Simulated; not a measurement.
The numbers below are computed, except where a source is named.
Correlation energies from several functionals, in hartree. Species: Rb [Kr] 5s1; Ac3+ [Rn]. Code: a radial shooting solver on a logarithmic mesh with Libxc functionals. Model: non-relativistic Kohn-Sham, exchange-only LDA, spin-polarised, spherical densities, point nucleus. Every spin shell is full or empty, so the densities are truly spherical. Functionals are evaluated on that one density, not self-consistently.

[
 {"functional": "PW92", "Rb": "-3.3423", "Ac3+": "-9.1849"},
 {"functional": "VWN5", "Rb": "-3.3574", "Ac3+": "-9.2211"},
 {"functional": "Wigner", "Rb": "-1.9266", "Ac3+": "-4.6731"},
 {"functional": "Chachiyo", "Rb": "-3.2947", "Ac3+": "-9.0893"},
 {"functional": "PBE", "Rb": "-1.7958", "Ac3+": "-5.4232"},
 {"functional": "LYP", "Rb": "-1.7818", "Ac3+": "-4.7391"},
 {"functional": "P86", "Rb": "-2.0465", "Ac3+": "-6.0948"},
 {"functional": "OP (B88)", "Rb": "-1.7189", "Ac3+": "-4.6586"},
 {"functional": "TPSS", "Rb": "-1.7976", "Ac3+": "-5.4207"},
 {"functional": "revTPSS", "Rb": "-1.8249", "Ac3+": "-5.4635"},
 {"functional": "SCAN", "Rb": "-1.7974", "Ac3+": "-5.4479"},
 {"functional": "B95", "Rb": "-2.1606", "Ac3+": "-6.7817"},
 {"functional": "Tao-Mo", "Rb": "-1.7162", "Ac3+": "-5.3068"}
]

Of two timed runs behind this, the shorter took 0.27 s of wall time and the longer 0.41 s, on one thread (processor not recorded).
